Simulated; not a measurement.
A nudged elastic band was laid between two geometries of C3H9FOSi (15 atoms, charge 0, multiplicity 1).

The calculation used RKS PBE0-D4/6-31G*.

- movable images: 7
- climbing image: yes
- spring: 5.0 eV/Å²
- optimiser: quadratic models (default)
- start path: through a guess of the saddle point
- force threshold: 0.05 eV/Å
- iteration limit: 53
- end points: relaxed

Initial state:

```xyz
15
Properties=species:S:1:pos:R:3
C -0.983 -0.996 1.049
Si 0.402 0.043 0.337
C 1.592 -0.974 -0.687
F 1.228 0.679 1.581
C -0.322 1.460 -0.687
O -1.386 2.146 -0.033
H -1.637 -0.402 1.697
H -1.597 -1.439 0.255
H -0.585 -1.817 1.654
H 2.047 -1.769 -0.086
H 1.080 -1.447 -1.534
H 2.401 -0.355 -1.088
H 0.454 2.213 -0.864
H -0.626 1.104 -1.689
H -2.089 1.503 0.126
```

Final state:

```xyz
15
Properties=species:S:1:pos:R:3
C -0.939 -1.133 1.096
Si 0.382 -0.032 0.378
C 1.601 -0.955 -0.702
F 1.219 0.636 1.599
C -0.412 1.364 -0.620
O -1.522 1.855 0.116
H -1.656 -0.532 1.664
H -1.492 -1.644 0.298
H -0.519 -1.896 1.759
H 2.120 -1.732 -0.131
H 1.093 -1.442 -1.542
H 2.361 -0.282 -1.114
H 0.339 2.149 -0.810
H -0.715 0.975 -1.609
H -1.883 2.618 -0.354
```

Q: Which bonds break or form, and what moves?

A: No bond is made or broken. The dihedral H14–C5–O6–H15 goes from 65 to -65°.

Q: What energy profile does the band end with?

A: The forces met the threshold. The highest image is number 4 of 0 to 8, 0.055 eV above the first end and 0.078 eV above the last; the last end lies 0.022 eV below the first. A vibrational analysis at the climbing image gives one clearly imaginary mode, 322i cm⁻¹: a first-order saddle point.

| image | path coordinate (Å) | energy (eV) | dihedral H14–C5–O6–H15 (°) |
| --- | --- | --- | --- |
| 0 | 0.00 | 0.000 | 65 |
| 1 | 0.20 | 0.004 | 58 |
| 2 | 0.41 | 0.020 | 43 |
| 3 | 0.61 | 0.044 | 25 |
| 4 | 0.81 | 0.055 | 5 |
| 5 | 1.04 | 0.040 | -17 |
| 6 | 1.26 | 0.009 | -37 |
| 7 | 1.49 | -0.015 | -54 |
| 8 | 1.72 | -0.022 | -65 |

Q: What is the geometry of the highest image?

A: 
```xyz
15
Properties=species:S:1:pos:R:3
C -0.951 -1.056 1.073
Si 0.415 0.002 0.366
C 1.605 -0.972 -0.702
F 1.264 0.627 1.600
C -0.341 1.432 -0.615
O -1.349 2.078 0.167
H -1.647 -0.431 1.642
H -1.516 -1.555 0.276
H -0.560 -1.831 1.741
H 2.088 -1.768 -0.125
H 1.087 -1.441 -1.546
H 2.395 -0.330 -1.107
H 0.424 2.173 -0.891
H -0.742 1.050 -1.567
H -2.194 1.970 -0.282
```

Q: What are the harmonic wavenumbers there?

A: 322i, 76, 128, 134, 144, 179, 218, 230, 268, 362, 609, 672, 702, 727, 778, 806, 829, 889, 950, 1071, 1182, 1318, 1325, 1331, 1388, 1482, 1486, 1491, 1493, 1501, 3024, 3070, 3073, 3076, 3155, 3157, 3161, 3173, 3857 cm⁻¹.

Time of the run: 4 min on 2 threads of Intel(R) Xeon(R) Platinum 8259CL CPU @ 2.50GHz (Skylake/Cascade Lake), with other jobs on the host, peak memory 0.31 GiB.
